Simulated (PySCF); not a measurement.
HF₂ (SMILES F.[F-]), charge -1, singlet, at a GFN2-xTB geometry (in this run its highest filled SCF level lies above zero, so its values depend strongly on the basis, on diffuse functions most of all); PBE/6-31G (PySCF).

PySCF was given this input:
```python
from pyscf import gto, scf, dft

mol = gto.M(
    atom='''
F    -0.000000   -0.000000   -1.140698
H     0.000000    0.000000    0.000000
F     0.000000    0.000000    1.140698
''',
    basis='6-31g',
    charge=-1,
    spin=0,
    verbose=4,
)

mf = dft.RKS(mol)
mf.xc = 'pbe'
mf.level_shift = 0.1
mf.max_cycle = 100
mf.kernel()
mf.analyze()
```

The log (banner, timings and long lists left out):

```
PySCF version 2.14.0

[INPUT] verbose = 4
[INPUT] num. atoms = 3
[INPUT] num. electrons = 20
[INPUT] charge = -1
[INPUT] spin (= nelec alpha-beta = 2S) = 0
[INPUT] symmetry False subgroup None
[INPUT] Mole.unit = angstrom
[INPUT] Symbol           X                Y                Z      unit          X                Y                Z       unit  Magmom
[INPUT]  1 F      0.000000000000   0.000000000000  -1.140698000000 AA    0.000000000000   0.000000000000  -2.155606810839 Bohr   0.0
[INPUT]  2 H      0.000000000000   0.000000000000   0.000000000000 AA    0.000000000000   0.000000000000   0.000000000000 Bohr   0.0
[INPUT]  3 F      0.000000000000   0.000000000000   1.140698000000 AA    0.000000000000   0.000000000000   2.155606810839 Bohr   0.0

nuclear repulsion = 27.1385299516787
number of shells = 12
number of NR pGTOs = 48
number of NR cGTOs = 20
basis = 6-31g
ecp = {}

******** <class 'pyscf.dft.rks.RKS'> ********
method = RKS
initial guess = minao
damping factor = 0
level_shift factor = 0.1
DIIS = <class 'pyscf.scf.diis.CDIIS'>
diis_start_cycle = 1
diis_space = 8
diis_damp = 0
SCF conv_tol = 1e-09
SCF conv_tol_grad = None
SCF max_cycles = 100
direct_scf = True
direct_scf_tol = 1e-13
XC library pyscf.dft.libxc version 7.1.2
    S. Lehtola, C. Steigemann, M. J. T. Oliveira, and M. A. L. Marques,  SoftwareX 7, 1–5 (2018)
XC functionals = pbe
    J. P. Perdew, K. Burke, and M. Ernzerhof,  Phys. Rev. Lett. 77, 3865 (1996)
    J. P. Perdew, K. Burke, and M. Ernzerhof,  Phys. Rev. Lett. 78, 1396 (1997)
    J. P. Perdew, K. Burke, and M. Ernzerhof,  Phys. Rev. Lett. 77, 3865 (1996)
    J. P. Perdew, K. Burke, and M. Ernzerhof,  Phys. Rev. Lett. 78, 1396 (1997)
radial grids:
    Treutler-Ahlrichs [JCP 102, 346 (1995); DOI:10.1063/1.469408] (M4) radial grids

becke partition: Becke, JCP 88, 2547 (1988); DOI:10.1063/1.454033
pruning grids: <function nwchem_prune>
grids dens level: 3
symmetrized grids: False
atomic radii adjust function: <function treutler_atomic_radii_adjust>
small_rho_cutoff = 0
Set gradient conv threshold to 3.16228e-05
Initial guess from minao.
tot grids = 38336
init E= -199.917797015579
  HOMO = -0.405469941226367  LUMO = 0.206459960852744  gap/eV = 16.65146
cycle= 1 E= -199.916305558867  delta_E= 0.00149  |g|= 1.01  |ddm|= 1.03
  HOMO = 0.227035732344044  LUMO = 0.649871212804064  gap/eV = 11.50594
cycle= 2 E= -199.853021478779  delta_E= 0.0633  |g|= 1.23  |ddm|= 1.11
  HOMO = 0.0639623837454643  LUMO = 0.584357709899964  gap/eV = 14.16068
cycle= 3 E= -200.068273517285  delta_E= -0.215  |g|= 0.0933  |ddm|= 0.557
  HOMO = 0.0633511461904408  LUMO = 0.585949872308117  gap/eV = 14.22064
cycle= 4 E= -200.069633512816  delta_E= -0.00136  |g|= 0.00543  |ddm|= 0.0478
  HOMO = 0.063340705853279  LUMO = 0.585623975718368  gap/eV = 14.21205
cycle= 5 E= -200.069638760122  delta_E= -5.25e-06  |g|= 0.000321  |ddm|= 0.00408
  HOMO = 0.0633987243588114  LUMO = 0.585696591359537  gap/eV = 14.21245
cycle= 6 E= -200.069638799611  delta_E= -3.95e-08  |g|= 2.8e-05  |ddm|= 0.000525
  HOMO = 0.0633990496669653  LUMO = 0.585696329509415  gap/eV = 14.21243
cycle= 7 E= -200.069638800138  delta_E= -5.27e-10  |g|= 4.47e-06  |ddm|= 7.5e-05
  HOMO = 0.0633984505311904  LUMO = 0.485696125466379  gap/eV = 11.49131
Extra cycle  E= -200.069638800145  delta_E= -7.33e-12  |g|= 4.95e-06  |ddm|= 1.38e-05
converged SCF energy = -200.069638800145
**** SCF Summaries ****
Total Energy =                        -200.069638800145356
Nuclear Repulsion Energy =              27.138529951678713
One-electron Energy =                 -341.402746269253043
Two-electron Energy =                  114.194577517428968
Two-electron Coulomb Energy =          135.709268188534764
DFT Exchange-Correlation Energy =      -21.514690671105797
HOMO-LUMO gap [eV] =                    11.491305048009881
**** MO energy ****
MO #1   energy= -23.845130175149   occ= 2
MO #2   energy= -23.8450078165077  occ= 2
MO #3   energy= -0.685721905928546 occ= 2
MO #4   energy= -0.633873025153889 occ= 2
MO #5   energy= -0.104521061950007 occ= 2
MO #6   energy= 0.0445382692310777 occ= 2
MO #7   energy= 0.0445382692310811 occ= 2
MO #8   energy= 0.055307376150552  occ= 2
MO #9   energy= 0.0633984505311859 occ= 2
MO #10  energy= 0.0633984505311904 occ= 2
MO #11  energy= 0.485696125466379  occ= 0
MO #12  energy= 0.979198773972777  occ= 0
MO #13  energy= 1.39601405262167   occ= 0
MO #14  energy= 1.39601405262167   occ= 0
MO #15  energy= 1.50479083297171   occ= 0
MO #16  energy= 1.50479083297171   occ= 0
MO #17  energy= 1.54479255777946   occ= 0
MO #18  energy= 1.55356137013158   occ= 0
 ** Mulliken pop on meta-lowdin orthogonal AOs  **
 ** Mulliken pop  **
pop of  0 F 1s            1.99997
pop of  0 F 2s            1.90825
pop of  0 F 3s            0.00350
pop of  0 F 2px           1.99719
pop of  0 F 2py           1.99719
pop of  0 F 2pz           1.74944
pop of  0 F 3px           0.00281
pop of  0 F 3py           0.00281
pop of  0 F 3pz           0.00094
pop of  1 H 1s            0.66779
pop of  1 H 2s            0.00802
pop of  2 F 1s            1.99997
pop of  2 F 2s            1.90825
pop of  2 F 3s            0.00350
pop of  2 F 2px           1.99719
pop of  2 F 2py           1.99719
pop of  2 F 2pz           1.74944
pop of  2 F 3px           0.00281
pop of  2 F 3py           0.00281
pop of  2 F 3pz           0.00094
 ** Mulliken atomic charges  **
charge of    0F =     -0.66209
charge of    1H =      0.32419
charge of    2F =     -0.66209

WARN: System has nonzero charge -1; the dipole moment is origin-dependent.
Location of origin: [0. 0. 0.]

Dipole moment(X, Y, Z, Debye):  0.00000,  0.00000,  0.00000
```
